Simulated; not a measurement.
Reaction (cleavage of the B–Si bond): `BO[SiH2]B` + `CC(O)[SeH]` → `B[Se]C(C)O` + `BO[SiH3]`

Program: an electronic-structure code. Geometries: PBE0-D4/def2-TZVP. ΔE: electronic, gas phase. CCSD(T)/CBS adds triple-zeta CCSD(T) − MP2 to the extrapolated MP2 energy (def2 sets, frozen cores). DFT in def2-TZVPP. B3LYP here is the variant with VWN-RPA as its local correlation; programs differ in this. For Se outer-core shells are correlated without core-valence functions, which leaves a few kJ/mol of doubt a bond. Scalar relativity is left out up to krypton. Each species was taken in one conformer, which may not be the lowest.

(1) Is it downhill or uphill in electronic energy at CCSD(T)/CBS, and by how much? (Estimate.)

(2) What do these levels give: B3LYP-D4, ωB97X-V, PBE, HF/def2-TZVPP, CCSD(T)/def2-TZVPP, CCSD/CBS(def2)? (Best estimate.)

Largest T1 diagnostic among the species: 0.013.

Answers

(1) The calculation gave: Downhill: ΔE = -33.0 kcal/mol.

(2) The program gave: B3LYP-D4 -32.5, ωB97X-V -30.9, PBE -33.0, HF/def2-TZVPP -29.6, CCSD(T)/def2-TZVPP -33.0, CCSD/CBS(def2) -31.8 kcal/mol.

In def2-TZVPP, CCSD(T) changes the Hartree–Fock value by −3.5 kcal/mol (the triples alone add −1.2 kcal/mol) and MP2 changes it by −5.9 kcal/mol. From PBE to PBE0 (25 % exact exchange), in def2-TZVPP and without D4, ΔE moves by +0.8 kcal/mol.

Wall-clock times of runs on species here (8 to 12 atoms): PBE0-D4/def2-TZVPP single point (4 runs), 1 to 3.7 s each; wB97X-V/def2-TZVPP single point (4 runs), 2.8 to 10 s each; PBE0-D4/def2-TZVP relaxation (4 runs), 10 s to 4 min each; CCSD(T)/def2-TZVPP single point (4 runs), 11 s to 5.7 min each. They ran on 2 to 4 threads of Arm Neoverse V1 or Arm Neoverse V2. The hosts were shared with other jobs. The program was a development build.
